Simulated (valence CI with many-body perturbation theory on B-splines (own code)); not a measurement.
**Lr XC: electric-dipole lines**

Method: relativistic CI+MBPT: four valence electrons over a frozen Dirac-Fock core [Ne], a basis of 11 s, 11 p, 10 d, 8 f, 5 g, 2 h functions for each j, with the one-electron correlation potential Σ1, the two-electron term Σ2, the three-electron term Σ3, Breit, model QED; selected CI, second order for the rest, scaled by the run's own slope (own B-spline code, finite nucleus).

The last digits are not significant, and no measured levels were compared; by estimate large intervals hold to a few tenths of a per cent, small ones and those within an open d or f shell to about a per cent. Among the levels kept, up to 660 cm⁻¹ of a level comes from second order outside the variational space, and about a tenth of that is noise between levels of different J, which matters for small intervals.

Lines 201 to 250 of 516 in falling wavelength, among levels below 6923.2 eV, chosen from the strongest by gf and those to the six lowest levels. Wavelengths and rates use the calculated energies. Electric multipoles are in the length gauge, E1 and E2 with the static RPA response of the core. Weak lines are less certain than strong ones. Lines between different terms over intervals too small for the method are left out, as are lines whose strength nearly cancels. The highest levels of a list are the least certain.

Levels are named by their leading jj configuration (3d3/2^4 stands for four electrons in 3d with j = 3/2), which in mixed levels can hold well under half, so a name can repeat and another be missing. Letters in brackets count levels of one name in rising energy.

```tsv
λ vac (Å)	Upper	Lower	A (s⁻¹)	S (a.u.) with core polarisation	S without
5.720	(3p1/2 3p3/2^2 3d3/2) J=2 [a]	(3s 3p1/2 3p3/2 3d3/2) J=2 [c]	1.41e+13	6.52e-03	6.59e-03
5.719	(3s 3p1/2 3p3/2 3d5/2) J=4 [b]	(3s^2 3p1/2 3d5/2) J=3	3.76e+12	3.13e-03	3.16e-03
5.711	(3p1/2 3p3/2 3d3/2^2) J=3	(3p1/2^2 3p3/2 3d3/2) J=3	4.39e+12	2.83e-03	2.85e-03
5.710	(3p1/2 3p3/2^2 3d3/2) J=1 [b]	(3s^2 3d3/2^2) J=0 [a]	2.23e+13	6.14e-03	6.21e-03
5.706	(3s 3p3/2^2 3d3/2) J=1 [c]	(3s^2 3p3/2 3d3/2) J=2	2.24e+13	6.17e-03	6.23e-03
5.705	(3s 3p3/2 3d3/2^2) J=2 [a]	(3s 3p1/2 3p3/2 3d3/2) J=2 [d]	3.66e+12	1.68e-03	1.70e-03
5.704	(3s 3p1/2 3p3/2 3d5/2) J=2 [b]	(3s^2 3p1/2 3d5/2) J=3	7.37e+12	3.37e-03	3.41e-03
5.701	(3p1/2 3p3/2 3d3/2^2) J=4	(3p1/2^2 3p3/2 3d3/2) J=3	4.57e+13	3.76e-02	3.81e-02
5.700	(3p1/2 3p3/2^2 3d3/2) J=4	(3s 3p1/2 3p3/2 3d3/2) J=3 [b]	4.40e+13	3.62e-02	3.66e-02
5.699	(3s 3p1/2 3d3/2 3d5/2) J=4 [a]	(3s 3p1/2^2 3d5/2) J=3	7.08e+12	5.82e-03	5.88e-03
5.698	(3s 3p1/2 3p3/2 3d3/2) J=1 [a]	(3s 3p1/2^2 3p3/2) J=2	9.14e+11	2.50e-04	2.53e-04
5.697	(3p1/2 3p3/2^2 3d3/2) J=1 [a]	(3s 3p1/2 3p3/2 3d3/2) J=2 [c]	1.07e+13	2.93e-03	2.96e-03
5.697	(3s 3p1/2 3p3/2 3d3/2) J=2 [b]	(3s^2 3p1/2 3d3/2) J=2	9.41e+11	4.29e-04	4.34e-04
5.697	(3s 3p3/2^2 3d3/2) J=1 [c]	(3s^2 3p3/2 3d3/2) J=1	6.24e+12	1.71e-03	1.73e-03
5.696	(3s 3p3/2^2 3d5/2) J=2 [a]	(3s^2 3p3/2 3d5/2) J=3	1.20e+13	5.49e-03	5.55e-03
5.696	(3s 3p3/2^2 3d3/2) J=1 [c]	(3s^2 3p3/2 3d3/2) J=0	1.34e+13	3.66e-03	3.71e-03
5.696	(3s 3p3/2 3d3/2^2) J=3 [b]	(3s 3p1/2 3p3/2 3d3/2) J=2 [e]	3.94e+13	2.51e-02	2.54e-02
5.696	(3s 3p3/2^2 3d3/2) J=2 [a]	(3s 3p1/2 3p3/2^2) J=2 [b]	2.09e+13	9.53e-03	9.63e-03
5.694	(3s 3p3/2^2 3d5/2) J=3 [b]	(3s^2 3p3/2 3d5/2) J=3	3.00e+12	1.91e-03	1.93e-03
5.694	(3s 3p1/2 3p3/2 3d3/2) J=2 [e]	(3s^2 3p1/2 3d3/2) J=1	2.32e+13	1.06e-02	1.07e-02
5.693	(3s 3p3/2 3d3/2^2) J=1 [b]	(3s 3p1/2 3p3/2 3d3/2) J=2 [f]	1.67e+13	4.55e-03	4.60e-03
5.692	(3s 3p3/2 3d3/2^2) J=2 [d]	(3s 3p1/2 3p3/2 3d3/2) J=2 [f]	2.38e+13	1.08e-02	1.09e-02
5.692	(3s 3p3/2^2 3d3/2) J=1 [b]	(3s 3p1/2 3p3/2^2) J=1 [b]	1.42e+13	3.87e-03	3.91e-03
5.692	(3s 3p3/2^2 3d5/2) J=1 [a]	(3s^2 3p3/2 3d5/2) J=2	3.37e+13	9.21e-03	9.31e-03
5.692	(3s 3p3/2 3d3/2^2) J=2 [b]	(3s 3p1/2 3p3/2 3d3/2) J=1 [d]	7.93e+12	3.61e-03	3.65e-03
5.691	(3p1/2^2 3p3/2 3d5/2) J=2	(3s 3p1/2^2 3d5/2) J=2	8.27e+12	3.76e-03	3.80e-03
5.687	(3s 3p3/2^2 3d5/2) J=3 [a]	(3s^2 3p3/2 3d5/2) J=2	2.87e+13	1.82e-02	1.84e-02
5.683	(3s 3p1/2 3p3/2 3d3/2) J=2 [b]	(3s 3p1/2^2 3p3/2) J=1	1.33e+13	6.04e-03	6.10e-03
5.681	(3s 3p3/2 3d3/2^2) J=3 [a]	(3s 3p1/2 3p3/2 3d3/2) J=2 [d]	3.59e+12	2.27e-03	2.30e-03
5.680	(3p1/2 3p3/2 3d3/2^2) J=1	(3p1/2^2 3p3/2 3d3/2) J=1	6.65e+12	1.80e-03	1.83e-03
5.680	(3s 3p3/2^2 3d5/2) J=2 [b]	(3s^2 3p3/2 3d5/2) J=1	2.70e+13	1.22e-02	1.24e-02
5.679	(3p1/2 3p3/2 3d3/2^2) J=2	(3s 3p1/2 3d3/2^2) J=3	3.96e+12	1.79e-03	1.81e-03
5.676	(3p1/2 3p3/2^2 3d3/2) J=1 [b]	(3s 3p1/2 3p3/2 3d3/2) J=2 [e]	1.87e+13	5.06e-03	5.12e-03
5.676	(3s 3p3/2^2 3d5/2) J=4 [b]	(3s^2 3p3/2 3d5/2) J=3	3.02e+13	2.45e-02	2.48e-02
5.675	(3s 3p1/2 3p3/2 3d5/2) J=4 [c]	(3s^2 3p1/2 3d5/2) J=3	1.70e+13	1.38e-02	1.39e-02
5.675	(3s 3p3/2^2 3d3/2) J=1 [a]	(3s 3p1/2 3p3/2^2) J=1 [a]	1.08e+13	2.91e-03	2.94e-03
5.675	(3s 3p1/2 3p3/2 3d3/2) J=3 [a]	(3s 3p1/2^2 3p3/2) J=2	1.05e+12	6.61e-04	6.69e-04
5.674	(3s 3p1/2 3p3/2 3d3/2) J=1 [d]	(3s^2 3p1/2 3d3/2) J=1	8.23e+12	2.23e-03	2.25e-03
5.673	(3s 3p1/2 3p3/2 3d5/2) J=3 [c]	(3s^2 3p1/2 3d5/2) J=2	2.82e+13	1.78e-02	1.80e-02
5.673	(3s 3p1/2 3p3/2^2) J=0	(3s^2 3p1/2 3p3/2) J=1	1.06e+13	9.58e-04	9.68e-04
5.673	(3s 3p3/2 3d3/2^2) J=2 [a]	(3s 3p1/2 3p3/2 3d3/2) J=1 [b]	5.22e+12	2.35e-03	2.38e-03
5.671	(3s 3p3/2 3d3/2^2) J=3 [c]	(3s 3p1/2 3p3/2 3d3/2) J=2 [f]	1.40e+14	8.82e-02	8.92e-02
5.667	(3s 3p3/2^3) J=2	(3s^2 3p3/2^2) J=2	5.34e+13	2.40e-02	2.42e-02
5.665	(3s 3p1/2 3d3/2 3d5/2) J=4 [b]	(3s 3p1/2^2 3d5/2) J=3	3.78e+12	3.05e-03	3.08e-03
5.661	(3p1/2 3p3/2 3d3/2^2) J=1	(3p1/2^2 3p3/2 3d3/2) J=2	1.69e+13	4.55e-03	4.60e-03
5.661	(3s 3p3/2 3d3/2^2) J=1 [c]	(3s^2 3d3/2^2) J=0 [b]	9.79e+13	2.63e-02	2.66e-02
5.661	(3s 3p3/2^2 3d3/2) J=1 [a]	(3s 3p1/2 3p3/2^2) J=2 [b]	1.30e+13	3.48e-03	3.52e-03
5.660	(3s^2 3d3/2^2) J=0 [a]	(3s^2 3p1/2 3d3/2) J=1	1.86e+13	1.67e-03	1.68e-03
5.660	(3p1/2 3p3/2^2 3d3/2) J=3	(3s 3p1/2 3p3/2 3d3/2) J=2 [c]	3.22e+13	2.01e-02	2.04e-02
5.658	(3s 3p1/2 3p3/2^2) J=2 [b]	(3s^2 3p1/2 3p3/2) J=2	1.91e+13	8.53e-03	8.62e-03
```

Cost: a run of the calculation behind this took 1.9 min of wall time on one thread of Arm Neoverse V2. The host was shared with other jobs, which can slow a run.
